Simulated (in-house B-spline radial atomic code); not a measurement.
**RPA and G0W0 on CAM-B3LYP: Lv⁴⁺**

Configuration [Rn] 5f14 6d10 7s2, mean-field start CAM-B3LYP. Computed with an all-electron radial atomic-structure program (B-spline basis): all electrons, scalar-relativistic (spin-free one-electron X2C), finite nucleus, each spin shell either full or empty, empty states to l = 9 with an (l + 1/2)⁻⁴ tail; G0W0 by contour deformation at full frequency.

The configuration is carried over from the isoelectronic series.

Without the two-electron picture change, the correlation of inner shells comes somewhat too large for so heavy an element.

Command:
```bash
python run_gw.py task.json out
```
Settings (radii: box in bohr, nucleus in fm):
```
Z                        116
electrons                112
configuration            [Rn] 5f14 6d10 7s2
hamiltonian              x2c
method                   camb3lyp
lmax                     9
rms_radius               6.12259
spin_polarised           False
box_radius               11.96
intervals                66
ion_configuration        [Rn] 5f14 6d10 7s1
```

Run time, properties included: 15 s on 1 thread of AMD EPYC 9R45 96-Core Processor, on a shared host.

Energies (hartree):

```
                                     term         value
                         mean-field total  -51794.42653
Hartree-Fock functional on these orbitals  -51774.23967
                      direct second order       -12.427
                    second-order exchange        2.9704
                         SOSEX correction        2.8313
```

Problem. What is the RPA correlation energy, and what remains with SOSEX?

Solution. RPA gives -11.058 hartree (-2.69 eV per electron); RPA + SOSEX gives -8.2265, and the second-order doubles -9.4563 hartree (no singles). SOSEX takes back 26 % of the RPA value.

Quasi-particle levels (eV):

```
level  occupied  mean field  Σx - vxc     Σc  QP weight    G0W0
   7s       yes      -59.52     -1.55      ?          ?       ?
   6d       yes      -66.87     -4.14  -0.58      0.957  -71.59
   7p        no      -34.90      3.16  -1.34      0.977  -33.07
```

G0W0 = mean field + (Σx - vxc) + Σc, with Σc (partial-wave tail included) taken at the quasi-particle energy. Only the outer levels were computed. Levels of low weight are left out.

Problem. Where does G0W0 put 7s?

Solution. At -63.06 eV, with Σc = -1.99 eV and a quasi-particle weight of 0.968.

Problem. What does it cost to remove one electron (to [Rn] 5f14 6d10 7s1) by differences of total energies, each species on its own start (correlation terms add to the Hartree-Fock functional)?

Solution. CAM-B3LYP 62.22 eV, Hartree-Fock functional 60.47 eV, + RPA 62.75 eV, + RPA + SOSEX 62.32 eV, + second order 63.73 eV.
